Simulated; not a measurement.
## Reading a saddle point

A first-order saddle point of GeAsH₇, closed shell, PBE0-D4/def2-TZVP, with one imaginary mode of 1207i cm⁻¹:

```json
{"atom": "Ge1", "x (Å)": "-0.8431", "y (Å)": "0.9446", "z (Å)": "-0.2908"}
{"atom": "H2", "x (Å)": "-0.8831", "y (Å)": "-0.9062", "z (Å)": "-0.0752"}
{"atom": "H3", "x (Å)": "-1.8125", "y (Å)": "0.8038", "z (Å)": "-1.4867"}
{"atom": "H4", "x (Å)": "-1.6059", "y (Å)": "1.3749", "z (Å)": "0.9702"}
{"atom": "H5", "x (Å)": "0.1743", "y (Å)": "2.0242", "z (Å)": "-0.6949"}
{"atom": "H6", "x (Å)": "-0.3331", "y (Å)": "-1.5586", "z (Å)": "0.4185"}
{"atom": "As7", "x (Å)": "1.1978", "y (Å)": "-0.7139", "z (Å)": "0.7789"}
{"atom": "H8", "x (Å)": "2.7120", "y (Å)": "-0.9574", "z (Å)": "1.0775"}
{"atom": "H9", "x (Å)": "1.3935", "y (Å)": "-1.0114", "z (Å)": "-0.6974"}
```

Computed with an electronic-structure code (basis: def2-TZVPP and def2-QZVPP); correlated methods freeze the cores. Filled d shells of the heavier atoms are correlated. The def2 sets are not built for correlating such inner shells, so the correlated values are less sure here. Extrapolation: Hartree–Fock as exp(−7.88 √X), correlation as X^−2.97.

Problem. Which contacts change along the imaginary mode, and what lies on either side? (Judge from chemistry; the calculation decides.)

Solution. The calculation gives: The step is AsH₃ + GeH₄ → GeAsH₅ ([GeH3][AsH2]) + H₂, with the molecules in contact on both sides. Shortening one way: Ge1–As7, H2–H6; lengthening the same way: Ge1–H2, H6–As7.
```json
{"pair": "Ge1–As7", "one side (Å)": "3.92", "saddle (Å)": "2.84", "other side (Å)": "2.43"}
{"pair": "H2–H6", "one side (Å)": "3.44", "saddle (Å)": "0.99", "other side (Å)": "0.75"}
{"pair": "Ge1–H2", "one side (Å)": "1.54", "saddle (Å)": "1.86", "other side (Å)": "4.07"}
{"pair": "H6–As7", "one side (Å)": "1.52", "saddle (Å)": "1.79", "other side (Å)": "3.29"}
```

Problem. Which side is lower, and how far does the saddle lie above each? (To be estimated.)

Solution. By the calculation: The side with Ge1–As7, H2–H6 short is lower by 15.0 kJ/mol; the saddle lies 264.2 kJ/mol above it and 249.2 kJ/mol above the other (CCSD(T) at an estimated basis limit (MP2 extrapolated from triple and quadruple zeta, plus CCSD(T) − MP2 in triple zeta); electronic energies).

The T1 diagnostic stays at or below 0.012. The end structure is not quite a true minimum (one mode of 29i cm⁻¹).

Labels in which every atom is bracketed show which atoms are joined, not bond orders.

For scale, one of the runs: CCSD(T)/def2-TZVPP, 194 basis functions, launched by `dft run in.yaml --threads 4 --pin off --events-out ev --progress --plain --max-ram 9574MiB`. The run took 52 s on 4 CPU threads of an Arm Neoverse V2 (shared host), with 2.2 GiB of host memory at its peak.
